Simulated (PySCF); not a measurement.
## Core levels of `CCCCI`, C$_{4}$H$_{9}$I

Molfile (atoms numbered from 1):
```
C4H9I
     RDKit          3D

 14 13  0  0  0  0  0  0  0  0999 V2000
   -1.7689   -0.0078   -0.1499 C   0  0  0  0  0  0  0  0  0  0  0  0
   -0.3351   -0.4256   -0.4351 C   0  0  0  0  0  0  0  0  0  0  0  0
    0.6855    0.3662    0.3786 C   0  0  0  0  0  0  0  0  0  0  0  0
    2.1015   -0.0680    0.0729 C   0  0  0  0  0  0  0  0  0  0  0  0
    3.5782    1.0300    1.2046 I   0  0  0  0  0  0  0  0  0  0  0  0
   -1.9303    1.0556   -0.3878 H   0  0  0  0  0  0  0  0  0  0  0  0
   -2.4848   -0.5950   -0.7442 H   0  0  0  0  0  0  0  0  0  0  0  0
   -2.0225   -0.1494    0.9127 H   0  0  0  0  0  0  0  0  0  0  0  0
   -0.1182   -0.3019   -1.5106 H   0  0  0  0  0  0  0  0  0  0  0  0
   -0.2122   -1.5028   -0.2258 H   0  0  0  0  0  0  0  0  0  0  0  0
    0.5735    1.4430    0.1686 H   0  0  0  0  0  0  0  0  0  0  0  0
    0.4820    0.2391    1.4551 H   0  0  0  0  0  0  0  0  0  0  0  0
    2.2776   -1.1227    0.3221 H   0  0  0  0  0  0  0  0  0  0  0  0
    2.3697    0.0948   -0.9793 H   0  0  0  0  0  0  0  0  0  0  0  0
  1  2  1  0
  2  3  1  0
  3  4  1  0
  4  5  1  0
  1  6  1  0
  1  7  1  0
  1  8  1  0
  2  9  1  0
  2 10  1  0
  3 11  1  0
  3 12  1  0
  4 13  1  0
  4 14  1  0
M  END
```

[PySCF integrals, density fitting: core levels; PBE0/pcJ-1 (dyall-v2z on I), no solvent, Gaussian nuclear model, structure from PBE0-D3(BJ)/def2-SVP]

Spinor energies are not binding energies: they lack relaxation and carry the functional's self-interaction error, while the splittings of deep shells compare well with spectra.

Question: List the spinor energies −ε of I5 between 25 eV and 9 keV with their spin–orbit splittings (spin–orbit X2C-1e with SNSO screening).

Answer: 
```csv
shell,−ε (eV),splitting (eV)
2s,5125.7,
2p1/2,4805.6,298.19
2p3/2,4507.4,
3s,1044.7,
3p1/2,912.2,56.70
3p3/2,855.5,
3d3/2,622.8,11.76
3d5/2,611.0,
4s,187.18,
4p1/2,140.37,11.09
4p3/2,129.28,
4d3/2,53.58,1.76
4d5/2,51.82,
```

Question: What binding energies does ΔSCF with one localised hole give?

Answer: 
```
atom   line  binding energy (eV)  −ε less binding energy (eV)  partner line (eV)
  I5  3d5/2               623.43                       -12.41       3d3/2 635.20
  I5  4d5/2                55.89                        -4.07        4d3/2 57.65
```

−ε falls short of the binding energy where the functional's self-interaction lifts the orbital by more than relaxation lowers the ion. The partner line adds the orbital splitting. Absolute values are off by a few eV, shifts between compounds are better.

Cost: the PySCF run behind this (14 atoms in its input) took 4.8 min on one thread of Arm Neoverse V1, with a peak memory of 1.6 GiB. The host was shared with other jobs.
